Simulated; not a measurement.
Nd2+, 58 electrons, occupied as [Xe] 4f4.

All-electron calculation, Dirac Kohn-Sham, AM05, spin-unpolarised, spherical densities, point nucleus; open shells are shared between the two j in proportion to 2j + 1. Program: a radial shooting solver on a logarithmic mesh with Libxc functionals.

Energy parts (hartree):
total: -9622.6433
kinetic: 10376.2274
electron-nucleus: -23491.8223
Hartree: 3709.0994
exchange-correlation: -216.1479

Orbitals (lengths in bohr, moments of r in powers of bohr; r(max) is where P^2 peaks):
\begin{tabular}{lrrrrr}
orbital & occ. & eigenvalue (hartree) & <1/r> & <r^2> & r(max) \\ \hline
1s1/2 & 2 & -1592.561 & 66.02 & 0.0007607 & 0.01510 \\
2s1/2 & 2 & -257.9073 & 15.62 & 0.01199 & 0.08571 \\
2p1/2 & 2 & -244.0720 & 15.61 & 0.008758 & 0.06510 \\
2p3/2 & 4 & -224.9873 & 14.03 & 0.01001 & 0.07055 \\
3s1/2 & 2 & -56.30262 & 5.658 & 0.08110 & 0.2442 \\
3p1/2 & 2 & -50.39183 & 5.575 & 0.07608 & 0.2310 \\
3p3/2 & 4 & -46.58270 & 5.178 & 0.08345 & 0.2427 \\
3d3/2 & 4 & -36.27454 & 5.050 & 0.06765 & 0.1940 \\
3d5/2 & 6 & -35.45029 & 4.950 & 0.06973 & 0.1973 \\
4s1/2 & 2 & -11.55817 & 2.354 & 0.4170 & 0.5656 \\
4p1/2 & 2 & -9.32859 & 2.249 & 0.4433 & 0.5730 \\
4p3/2 & 4 & -8.49904 & 2.115 & 0.4844 & 0.5983 \\
4d3/2 & 4 & -4.83306 & 1.895 & 0.5721 & 0.6142 \\
4d5/2 & 6 & -4.68656 & 1.862 & 0.5887 & 0.6225 \\
5s1/2 & 2 & -1.96166 & 0.9042 & 2.431 & 1.321 \\
5p1/2 & 2 & -1.36409 & 0.7954 & 3.094 & 1.448 \\
5p3/2 & 4 & -1.25044 & 0.7493 & 3.426 & 1.521 \\
4f5/2 & 1.71429 & -0.54502 & 1.266 & 1.556 & 0.6607 \\
4f7/2 & 2.28571 & -0.52993 & 1.251 & 1.608 & 0.6660 \\
\end{tabular}

The highest occupied level is 4f7/2 at -14.420 eV. Summed over all electrons, <r^2> = 42.00 bohr^2, which gives a Langevin (diamagnetic) susceptibility term of -33.3 x 10^-6 cm^3/mol. For comparison, the ionisation energy in NIST's Atomic Spectra Database is 22.09 eV (semi-empirical). In exact Kohn-Sham theory the highest level is minus the ionisation energy, but local and semilocal functionals leave it too shallow, through self-interaction and a potential that decays too fast; potentials with the right tail come closer.

Beside tabulated values, note that spin-unpolarised runs miss the spin-polarisation part of the exchange energy of open shells.

The calculation behind this took 0.15 s of wall time on one thread (processor not recorded).
